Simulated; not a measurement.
No, 102 electrons, occupied as [Rn] 5f14 7s1.75 7p0.25 (fractional occupations, a model configuration). Calculated with a radial shooting solver on a logarithmic mesh with Libxc functionals: scalar-relativistic Kohn-Sham, Wu-Cohen GGA, spin-polarised, spherical densities, point nucleus; open shells are filled with parallel spins first (spin-orbit coupling, left out, can overturn this in heavy ions).

Normalised radial functions P(r) = r R(r), r in bohr:

```
   r/bohr * 6p down (the largest magnitude, 0.83, reaches the edge; | marks zero)
0.0004924                             *
0.0008216                             *
  0.00136                             *
 0.002269                             *
 0.003757                             |*
 0.006268                             | *
  0.01038                             |  *
  0.01731                             |    *
  0.02889                             |     *
  0.04782                             |*
   0.0798                      *      |
   0.1321                          *  |
   0.2204                             |          *
   0.3649                        *    |
   0.6088                 *           |
    1.016                             |                      *
    1.682                             |                          *
    2.806                             |        *
    4.645                             |*
    7.751                             *
    12.83                             *
    21.41                             *
```

6p down: eigenvalue -26.185 eV, 4 radial nodes at r = 0.0517, 0.147, 0.332, 0.735 bohr, <r> = 1.56 bohr, 90 % of the charge inside 2.28 bohr.

The run behind this took 0.46 s on one thread (processor not recorded).
